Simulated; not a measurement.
PBE against PBE0 for Ge(OMe)4, multiplicity 1. Each level is taken at its own relaxed geometries (where no basis is named, def2-SVP; DFT functionals carry a dispersion term only where D3 is named).

The structure compared is the lowest at PBE0 among those that both levels reach and that pass the checks made (modes over 15 cm⁻¹, clear bonding, no singlet with degenerate open orbitals and, where defined, T1 under 0.022 for singlets or 0.03 for open shells and <S²> within 0.1 of the pure value). Its geometry at PBE0:

```xyz
21

C      1.8113    -1.8184    -1.0392
O      0.4659    -1.5091    -0.7625
Ge     0.0000     0.0001     0.0003
O     -1.6754    -0.1849     0.4855
C     -2.1478    -1.3633     1.0944
O      1.1431     0.2724     1.3025
C      1.2374     1.5126     1.9624
O      0.0663     1.4220    -1.0246
C     -0.9008     1.6690    -2.0176
H      1.8716    -2.8893    -1.2874
H      2.4696    -1.6232    -0.1756
H      2.1940    -1.2459    -1.9031
H     -1.8208    -1.4400     2.1468
H     -1.8144    -2.2699     0.5613
H     -3.2484    -1.3371     1.0813
H      1.2760     2.3586     1.2553
H      0.3895     1.6755     2.6516
H      2.1639     1.5137     2.5569
H     -0.7651     1.0109    -2.8945
H     -1.9288     1.5350    -1.6401
H     -0.7869     2.7112    -2.3537
```
Charge 0, spin multiplicity 1.

| quantity | PBE | PBE0 | PBE − PBE0 |
|---|---|---|---|
| C[O][Ge]([O]C)([O]C)[O]C (C1) above C[O][Ge]([O]C)([O]C)[O]C (S4) [another conformation, C–O–Ge–O torsions 20/37/51/53/63/67° against 43/75°] (kcal/mol) | 1.5 | 1.7 | -0.2 |
| mean C–H bond (Å) | 1.112 | 1.103 | +0.009 |
| mean O–C bond (Å) | 1.424 | 1.408 | +0.016 |
| mean O–Ge bond (Å) | 1.781 | 1.754 | +0.027 |
| highest mode (cm⁻¹) | 3040 | 3141 | -100 |
| harmonic zero-point energy (kcal/mol) | 102.12 | 106.09 | -3.97 |

Energy differences are electronic, without zero-point terms. The ab initio and DFT runs are restricted. PBE started from a stationary point reached with GFN2-xTB; PBE0 started from a stationary point reached with GFN2-xTB. Only some starts were tried; other isomers or loose complexes may lie lower. Modes are matched by rank, not by symmetry. 

PBE0 is itself an approximate functional, so these are differences between two approximations. Differences are taken before rounding.
Bonds are judged by distance (1.2 times the sum of covalent radii, 1.32 for bridging hydrogen, 1.5 where pieces are held stiffly; atoms across a flat four-ring of two O, N, S or halogen bridges, and doubly bridged s-block atoms, are not joined).
